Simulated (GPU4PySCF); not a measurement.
Al2(mu-NH2)2(OMe)4 (C4H16Al2N2O4), SMILES C[O][Al]([NH2])[O]C.C[O][Al]([NH2])[O]C (of the two monomers; the molecule is their bridged dimer), neutral, multiplicity 1.

Geometry optimised at B3LYP-D3(BJ)/def2-TZVP. The isomer is the one that the SMILES or the coordinates give; other isomers of the formula were not compared. One conformer was computed; it need not be the lowest.

Computed with B3LYP-D3(BJ)/def2-TZVP in GPU4PySCF.

Frequencies are harmonic and unscaled.

Computed normal modes with their intensities:
```csv
mode,ν (cm⁻¹),IR (km/mol),Raman (Å⁴/amu),depolarisation,moving atoms (share of kinetic energy)
1,25,0.6,0.0,–,"C 53 %, H 27 %, O 9 %"
2,32,0.4,0.0,–,"H 55 %, C 40 %"
3,34,0.0,0.6,0.74,"H 50 %, C 45 %"
4,40,0.0,0.3,0.75,"H 65 %, O 17 %, C 12 %"
5,44,0.8,0.0,–,"H 76 %, C 9 %, O 9 %"
6,49,0.3,0.2,0.73,"H 76 %, C 22 %"
7,51,0.6,0.1,0.73,"H 75 %, C 23 %"
8,51,2.6,0.0,–,"H 46 %, C 26 %, O 15 %"
9,53,0.0,0.1,0.75,"H 56 %, O 21 %, C 14 %"
10,55,1.0,0.0,–,"C 58 %, H 28 %, O 11 %"
11,92,0.0,0.9,0.57,"C 33 %, O 31 %, H 25 %, N 11 %"
12,104,0.0,0.2,0.75,"Al 31 %, O 31 %, H 18 %, C 18 %"
13,116,12.2,0.0,–,"O 78 %, C 11 %, H 11 %"
14,117,31.6,0.0,–,"O 52 %, C 20 %, H 19 %"
15,124,0.0,0.4,0.75,"O 52 %, C 26 %, H 13 %, Al 8 %"
16,182,0.0,1.0,0.10,"O 60 %, C 15 %, H 11 %, Al 8 %"
17,191,0.0,0.4,0.46,"N 36 %, H 29 %, O 24 %, C 9 %"
18,218,1.4,0.0,–,"H 41 %, N 30 %, O 12 %, C 10 %"
19,242,52.1,0.0,–,"O 46 %, N 23 %, Al 16 %, H 12 %"
20,271,0.0,0.2,0.75,"Al 43 %, O 31 %, H 12 %, N 11 %"
21,288,56.9,0.0,–,"O 60 %, N 15 %, Al 13 %, H 8 %"
22,387,0.0,3.8,0.09,"O 55 %, Al 32 %"
23,487,0.0,1.1,0.75,"N 60 %, Al 31 %, H 9 %"
24,505,37.1,0.0,–,"N 41 %, O 27 %, H 18 %, C 10 %"
25,552,0.0,0.9,0.15,"H 69 %, N 29 %"
26,582,0.0,17.5,0.02,"N 67 %, H 12 %, O 12 %"
27,616,31.6,0.0,–,"H 34 %, N 33 %, Al 19 %, C 9 %"
28,633,147.1,0.0,–,"N 37 %, Al 34 %, H 22 %"
29,646,137.0,0.0,–,"Al 47 %, O 20 %, C 15 %, H 14 %"
30,698,0.0,2.8,0.34,"Al 55 %, C 14 %, N 13 %, O 12 %"
31,702,0.0,5.3,0.75,"H 36 %, Al 27 %, C 18 %, O 18 %"
32,766,0.5,0.0,–,H 99 %
33,807,315.0,0.0,–,"Al 50 %, H 17 %, O 13 %, C 12 %"
34,834,0.0,0.3,0.75,"H 79 %, N 19 %"
35,853,620.7,0.0,–,"H 72 %, N 24 %"
36,857,0.1,0.9,0.75,"H 66 %, Al 26 %"
37,1159,548.5,0.0,–,"O 41 %, C 34 %, H 25 %"
38,1160,6.1,3.9,0.75,"O 38 %, C 32 %, H 27 %"
39,1161,356.2,0.1,0.75,"O 38 %, C 31 %, H 28 %"
40,1169,0.1,6.7,0.63,"H 37 %, O 33 %, C 30 %"
41,1188,1.0,1.6,0.73,"H 77 %, C 18 %"
42,1189,1.1,0.5,0.74,"H 77 %, C 18 %"
43,1189,1.3,2.8,0.73,"H 77 %, C 18 %"
44,1189,1.3,4.2,0.72,"H 77 %, C 18 %"
45,1213,261.9,0.0,–,"H 54 %, O 23 %, C 23 %"
46,1214,1.7,5.1,0.75,"H 51 %, O 24 %, C 23 %"
47,1215,268.6,0.0,–,"H 50 %, O 25 %, C 23 %"
48,1220,0.0,2.2,0.72,"H 42 %, O 32 %, C 25 %"
49,1492,0.1,14.8,0.75,"H 89 %, C 9 %"
50,1493,8.0,0.1,0.75,"H 89 %, C 9 %"
51,1495,18.7,0.0,–,"H 88 %, C 10 %"
52,1496,0.0,7.6,0.25,"H 88 %, C 10 %"
53,1501,0.4,17.2,0.75,H 95 %
54,1501,2.1,3.9,0.75,H 95 %
55,1501,2.4,3.0,0.75,H 96 %
56,1501,0.3,22.7,0.75,H 96 %
57,1507,2.3,4.3,0.75,H 96 %
58,1508,6.3,2.1,0.75,H 96 %
59,1508,0.0,0.5,0.75,H 96 %
60,1508,0.0,43.7,0.74,H 96 %
61,1572,108.5,0.0,–,"H 91 %, N 9 %"
62,1582,0.0,5.5,0.74,H 93 %
63,2971,36.8,4.8,0.33,H 97 %
64,2971,128.2,1.9,0.24,H 97 %
65,2973,256.4,2.8,0.03,H 97 %
66,2974,2.0,618.3,0.01,H 97 %
67,3011,48.4,41.2,0.75,"H 91 %, C 9 %"
68,3012,146.9,19.2,0.75,"H 91 %, C 9 %"
69,3013,53.5,78.7,0.75,"H 90 %, C 9 %"
70,3014,24.0,172.2,0.74,"H 90 %, C 9 %"
71,3038,48.3,118.9,0.67,"H 91 %, C 9 %"
72,3038,96.2,28.3,0.63,"H 91 %, C 9 %"
73,3038,34.4,177.0,0.55,"H 91 %, C 9 %"
74,3039,58.4,113.7,0.51,"H 91 %, C 9 %"
75,3499,36.4,0.1,0.05,H 96 %
76,3500,0.0,169.7,0.05,H 96 %
77,3571,47.4,1.6,0.75,"H 92 %, N 8 %"
78,3571,1.0,74.8,0.75,"H 92 %, N 8 %"
```
